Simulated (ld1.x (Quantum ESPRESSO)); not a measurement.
**Logarithmic derivatives: Rb (Z = 37), ultrasoft**

- Element: Rb (Z = 37)
- Generator: ld1.x (Quantum ESPRESSO) 7.5
- Type: ultrasoft
- Functional: LDA (PZ)
- Relativity: fully relativistic
- Frozen core: [Ar] 3d10
- Valence charge: 9
- Reference configuration: 4s2 4p6 5s1 5p0
- Partial waves: 4s (bound): rcut 1.90, rcutus 2.05 bohr; 5s (bound): rcut 1.90, rcutus 2.05 bohr; 4p (bound): rcut 2.70, rcutus 3.30 bohr; 5p (bound, empty): rcut 2.70, rcutus 3.30 bohr; 4d channel at 0.5 Ry: rcut 2.50, rcutus 3.30 bohr; 4d channel at 1.9 Ry: rcut 2.50, rcutus 3.30 bohr; 4f channel at -0.1 Ry: rcut 2.25, rcutus 3.00 bohr; 4f channel at 0.75 Ry: rcut 2.25, rcutus 3.00 bohr
- Local potential: all-electron potential smoothed inside 1.85 bohr (lloc = -2)
- Core correction: none
- Augmentation charge: built from norm-conserving waves at rcut, not smoothed further

Open shells are filled in proportion to 2j + 1 (rel_dist='average').

The phase is arctan(r·u′/u) with u = r·R(r), unwrapped; energies in Ry, scanned from -4 to 5 Ry. A pole is an energy at which the radial function vanishes at the test radius. The pseudo phase is shifted by a multiple of π to meet the all-electron one at the reference energy, and phase errors are pseudo minus all-electron; the curves can meet again beyond the range given. Levels narrower than the energy grid can be missing from the lists of poles.

| channel | radius (bohr) | reference energy (Ry) | poles, all-electron | poles, pseudo | unbroken range about the reference energy with phases within 0.05 rad | phase error 1 Ry above the reference energy (rad) |
| --- | --- | --- | --- | --- | --- | --- |
| s | 3.61 | -0.17 | -2.33, 1.39 | -2.36, 2.40 | not even at the reference energy | +0.229 |
| p1/2 | 3.61 | -0.06 | -1.16, 2.12 | -1.19, 0.72 | not even at the reference energy | -0.532 |
| p3/2 | 3.61 | -0.06 | -1.09, 2.19 | -1.11, 0.77 | not even at the reference energy | -0.568 |
| d3/2 | 3.61 | 0.50 | 0.61, 3.69 | 0.58 | 0.3 to 1.1 | +0.209 |
| d5/2 | 3.61 | 0.50 | 0.62, 3.71 | 0.59 | 0.3 to 1.1 | +0.200 |
| f5/2 | 3.61 | -0.10 | 2.19 | 2.16 | below 0.8 | -0.086 |
| f7/2 | 3.61 | -0.10 | 2.19 | 2.16 | below 0.8 | -0.086 |

A Bessel basis up to 400 Ry misses an occupied level by 0.33 Ry, so cutoffs and ghosts were not judged. Its overlap operator is not positive definite in a basis up to 400 Ry (lowest eigenvalue p1/2 -3.48, p3/2 -2.35), so the file is unfit for use: the generalised eigenproblem breaks down once the basis is large enough, and its test numbers describe a broken file. The potential misses its own reference levels by up to 0.5 eV.

Phases in the p3/2 channel:

```tsv
E (Ry)	all-electron	pseudo
-4.00	1.425	1.431
-3.76	1.420	1.427
-3.52	1.414	1.422
-3.28	1.408	1.417
-3.04	1.400	1.411
-2.80	1.391	1.404
-2.56	1.381	1.395
-2.32	1.368	1.385
-2.08	1.351	1.372
-1.84	1.327	1.352
-1.60	1.284	1.315
-1.36	1.146	1.164
-1.12	-1.486	-1.562
-0.88	-1.750	-1.711
-0.64	-1.825	-1.790
-0.40	-1.892	-1.815
-0.16	-1.983	-1.863
0.08	-2.137	-1.951
0.32	-2.468	-2.267
0.56	-3.238	-4.309
0.80	-4.013	-4.739
1.04	-4.346	-4.847
1.28	-4.498	-4.911
1.52	-4.585	-4.965
1.76	-4.642	-5.021
2.00	-4.685	-5.089
2.24	-4.720	-5.177
2.48	-4.750	-5.303
2.72	-4.780	-5.498
2.96	-4.812	-5.812
3.20	-4.848	-6.270
3.44	-4.894	-6.743
3.68	-4.961	-7.079
3.92	-5.074	-7.286
4.16	-5.317	-7.417
4.40	-6.011	-7.505
4.64	-7.024	-7.567
4.88	-7.425	-7.613
```

Time and hardware: the calculation behind this needed 2.7 s (wall time) on one thread (processor not recorded).
